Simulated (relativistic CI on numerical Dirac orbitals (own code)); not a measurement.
## Sg LXVI: computed level list

Computed by Dirac-Coulomb-Breit CI, KLI orbitals optimised for each configuration, QED by a radiative potential, unscaled Slater integrals (own radial code, finite nucleus).

Configuration list (outside the closed core [Ar] 3d10): 4s2 4p6 4d5, 4s2 4p6 4d4 4f, 4s2 4p5 4d6, 4s 4p6 4d5 4f, 4p6 4d7, 4p5 4d8, 4s2 4p6 4d3 5s2, 4s2 4p6 4d2 4f 5s2, 4s 4p6 4d3 4f 5s2. Double excitations out of closed p, d and f shells are left out; levels of such configurations are missing from the list, as are those of other unlisted configurations, and high levels can miss mixing partners.

The lowest level is 4s2 4p6 4d5 2D_5/2, with 28 % of that term; Hund's rules for 4s2 4p6 4d5 give 6S with J = 5/2, of which the calculation keeps J, while another term leads.

```tsv
No.	Configuration	Term	J	E (cm⁻¹)	%	Next component (%)	jj configuration (%)
1	4s2 4p6 4d5	2D	5/2	0	28	22 4P	4d5/2 (100)
2	4s2 4p6 4d5	6S	5/2	880520	28	25 4P	4d3/2^3 4d5/2^2 (99)
3	4s2 4p6 4d5	4G	7/2	942543	29	26 2F	4d3/2^3 4d5/2^2 (100)
4	4s2 4p6 4d5	2H	11/2	952812	48	27 4G	4d3/2^3 4d5/2^2 (100)
5	4s2 4p6 4d5	4D	3/2	953570	37	25 4P	4d3/2^3 4d5/2^2 (100)
6	4s2 4p6 4d5	2G	9/2	983826	38	23 4F	4d3/2^3 4d5/2^2 (100)
7	4s2 4p6 4d5	2D	5/2	1007294	42	22 2F	4d3/2^3 4d5/2^2 (99)
8	4s2 4p6 4d5	2F	7/2	1028319	40	38 2G	4d3/2^3 4d5/2^2 (100)
9	4s2 4p6 4d5	2S	1/2	1036347	37	31 4P	4d3/2^3 4d5/2^2 (99)
10	4s2 4p6 4d5	2D	3/2	1135377	68	15 4F	4d3/2^3 4d5/2^2 (99)
11	4s2 4p6 4d5	6S	5/2	1814806	40	26 4G	4d3/2^2 4d5/2^3 (99)
12	4s2 4p6 4d5	4D	7/2	1867569	52	43 4G	4d3/2^2 4d5/2^3 (100)
13	4s2 4p6 4d5	4G	11/2	1871891	52	48 2I	4d3/2^2 4d5/2^3 (100)
14	4s2 4p6 4d5	4G	9/2	1881972	66	34 2G	4d3/2^2 4d5/2^3 (100)
15	4s2 4p6 4d5	2I	13/2	1903210	100		4d3/2^2 4d5/2^3 (100)
16	4s2 4p6 4d5	4D	1/2	1908181	80	19 2S	4d3/2^2 4d5/2^3 (100)
17	4s2 4p6 4d5	4P	3/2	1917107	54	36 4F	4d3/2^2 4d5/2^3 (100)
18	4s2 4p6 4d5	2F	5/2	1922019	42	34 4D	4d3/2^2 4d5/2^3 (100)
19	4s2 4p6 4d5	2H	9/2	1953062	53	47 4F	4d3/2^2 4d5/2^3 (100)
20	4s2 4p6 4d5	2G	7/2	1967056	61	36 2F	4d3/2^2 4d5/2^3 (100)
21	4s2 4p6 4d5	4F	5/2	1975112	66	27 2D	4d3/2^2 4d5/2^3 (100)
22	4s2 4p6 4d5	2D	3/2	1976618	81	19 4D	4d3/2^2 4d5/2^3 (99)
23	4s2 4p6 4d5	4P	1/2	2012379	52	45 2P	4d3/2^2 4d5/2^3 (98)
24	4s2 4p6 4d5	2G	7/2	2015053	50	31 2F	4d3/2^2 4d5/2^3 (99)
25	4s2 4p6 4d5	2G	9/2	2062914	82	9 2H	4d3/2^2 4d5/2^3 (100)
26	4s2 4p6 4d5	2P	3/2	2142337	74	23 2D	4d3/2^2 4d5/2^3 (100)
27	4s2 4p6 4d5	2D	5/2	2169828	83	9 2F	4d3/2^2 4d5/2^3 (99)
28	4s2 4p6 4d4 4f	4G°	5/2	2700663	29	25 2F°	4d3/2^4 4f5/2 (99)
29	4s2 4p6 4d5	4P	5/2	2814654	32	24 2F	4d3/2 4d5/2^4 (99)
30	4s2 4p6 4d5	2F	7/2	2869934	28	25 4F	4d3/2 4d5/2^4 (100)
```

Energies count from the lowest computed level; ° marks odd parity. Filled j subshells are mostly left out of the jj labels.

The mean weight of the leading LS term, summed over parents, in these 30 levels is 52 %, and that of the leading jj configuration (from the same eigenvectors) 99 %, so jj coupling describes them better and the LS labels are nominal.

At this charge energies of transitions that change n are usually good to better than 1 %, and those within a shell (Δn = 0) to a few per cent.

LS names give the leading component of a level, which can be under half, so a name can repeat, a term be missing and a line seem to break the LS rules.

Run time: the calculation behind this needed 1.1 s of wall time on one thread of Intel Xeon Platinum 8375C (Ice Lake). The host was shared with other jobs.
